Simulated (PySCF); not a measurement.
Job file and geometry (Å, from GFN2-xTB) of an NMR shielding run on SMILES [BH3-][AsH2+][C@@H](CC)COC, C₅H₁₆AsBO, PySCF 2.14.0, density-fitted response routines, GIAO PBE0/pcSseg-1 NMR shielding, non-relativistic, gas phase; density fitting, a coarse starting grid and PySCF grid level 2 are the driver's defaults:

```
$ OMP_NUM_THREADS=1 python probes_run.py task.json out

{"job": {"kind": "nmr", "xc": "PBE0", "basis": "pcSseg-1"}, "charge": 0, "multiplicity": 1}
B      0.377859     2.776076    -1.098664
As     0.337227     1.382933     0.400806
C      0.335338    -0.546571    -0.046774
C      1.378457    -1.369918     0.700222
C      2.774996    -1.100314     0.153874
C     -1.088898    -1.022948     0.189873
O     -1.923399     0.024698    -0.248724
C     -3.289894    -0.297394    -0.269923
H      0.482690     3.835072    -0.563212
H      1.365110     2.436530    -1.687560
H     -0.625992     2.624318    -1.715418
H      1.551029     1.431297     1.275101
H     -0.561149     1.380773     1.586752
H      0.533133    -0.603068    -1.125429
H      1.343694    -1.126199     1.767253
H      1.146742    -2.435472     0.596120
H      3.529573    -1.607708     0.750770
H      2.984206    -0.027352     0.164825
H      2.855274    -1.451850    -0.873001
H     -1.309551    -1.947670    -0.367011
H     -1.259665    -1.224326     1.261054
H     -3.814987     0.592139    -0.610678
H     -3.649323    -0.576595     0.728445
H     -3.484205    -1.126688    -0.961146
```

Q: Write the output of this run.

A: 
```
coarse grid: 83144 points
cycle   1  E = -2535.0303761408  dE = -1.310e-01  |g| = 9.682e-01  |ddm| = 4.162e+00
cycle   2  E = -2534.9697532648  dE =  6.062e-02  |g| = 1.048e+00  |ddm| = 1.551e+00
cycle   3  E = -2535.1473728712  dE = -1.776e-01  |g| = 1.996e-01  |ddm| = 1.012e+00
cycle   4  E = -2535.1534431637  dE = -6.070e-03  |g| = 6.625e-02  |ddm| = 1.674e-01
cycle   5  E = -2535.1541616001  dE = -7.184e-04  |g| = 8.876e-03  |ddm| = 5.795e-02
cycle   6  E = -2535.1541778460  dE = -1.625e-05  |g| = 2.699e-03  |ddm| = 1.294e-02
cycle   7  E = -2535.1541798339  dE = -1.988e-06  |g| = 7.729e-04  |ddm| = 3.394e-03
final grid: 177488 points
cycle   8  E = -2535.1542808305  dE = -1.100e-07  |g| = 9.918e-04  |ddm| = 3.697e-03
cycle   9  E = -2535.1542806317  dE =  1.988e-07  |g| = 1.317e-03  |ddm| = 2.250e-03
cycle  10  E = -2535.1542810992  dE = -4.675e-07  |g| = 9.745e-05  |ddm| = 1.276e-03
cycle  11  E = -2535.1542811017  dE = -2.523e-09  |g| = 1.478e-05  |ddm| = 1.115e-04
cycle  12  E = -2535.1542811017  dE = -3.820e-11  |g| = 6.149e-06  |ddm| = 1.523e-05
converged SCF energy = -2535.1542811017

GIAO shielding tensors (ppm)
atom      isotropic    diamagn.    paramagn.     s11        s22        s33       span
  0 B      142.445     189.532     -47.087    131.897    136.205    159.234     27.337
  1 As    1445.326    2879.713   -1434.386   1245.025   1377.520   1713.433    468.408
  2 C      139.882     251.795    -111.913    114.675    146.344    158.628     43.953
  3 C      158.562     248.167     -89.605    150.292    153.235    172.160     21.868
  4 C      170.806     246.730     -75.924    157.978    167.341    187.101     29.123
  5 C      108.109     248.048    -139.938     76.728     95.052    152.548     75.820
  6 O      299.146     404.695    -105.549    253.612    310.914    332.912     79.300
  7 C      126.219     241.811    -115.592     95.197     98.053    185.407     90.210
  8 H       30.426      29.162       1.264     26.385     27.804     37.089     10.704
  9 H       30.384      30.006       0.378     26.131     28.836     36.186     10.055
 10 H       30.374      30.108       0.266     25.802     29.644     35.675      9.872
 11 H       27.806      32.726      -4.920     20.660     24.246     38.512     17.852
 12 H       27.581      32.576      -4.995     20.623     24.035     38.085     17.463
 13 H       29.402      35.675      -6.274     26.891     28.326     32.988      6.096
 14 H       30.404      32.722      -2.318     26.135     29.742     35.334      9.199
 15 H       30.166      31.333      -1.167     24.434     29.253     36.812     12.378
 16 H       30.510      27.516       2.994     25.616     27.051     38.865     13.249
 17 H       30.413      31.129      -0.716     24.610     32.466     34.163      9.553
 18 H       30.722      29.826       0.896     26.592     28.278     37.297     10.705
 19 H       28.121      32.836      -4.716     24.359     27.892     32.110      7.751
 20 H       28.531      33.652      -5.121     24.695     28.750     32.149      7.455
 21 H       27.737      28.433      -0.696     23.217     25.249     34.744     11.526
 22 H       28.445      28.307       0.138     24.254     25.770     35.310     11.055
 23 H       28.295      28.216       0.079     24.047     25.570     35.268     11.221
```

Relativistic effects, spin–orbit coupling among them, are left out; they matter for As and for the light atoms bonded to it.

Size and cost of the density-fitted run: 240 basis functions, 47 s wall time on 1 thread of an Arm Neoverse V2, shared host; peak memory 1 GiB.
